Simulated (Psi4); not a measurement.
F2Mn (SMILES [F][Mn][F]), sextet, geometry from GFN2-xTB (such geometries of metal compounds can be far from the true shape).

Here is a job for Psi4.
```
memory 2 GB

molecule mol {
0 6
  Mn    0.009789    0.000267   -0.001718
  F    -0.241809    1.281989   -1.098969
  F     0.214616   -1.282730    1.103741
}

set basis sto-3g
set reference uks

energy('svwn')
print_variables()
```

Estimate the dipole moment that SVWN/STO-3G (Psi4) returns for this input.

0.01 D

Estimate the total energy that SVWN/STO-3G returns for this input.

-1332.6145 Eh

What number of basis functions does SVWN/STO-3G give?

28

What nuclear repulsion energy does SVWN/STO-3G give?

152.1569 Eh

These values belong to the state on which the SCF converged, which isn't shown to be the lowest.
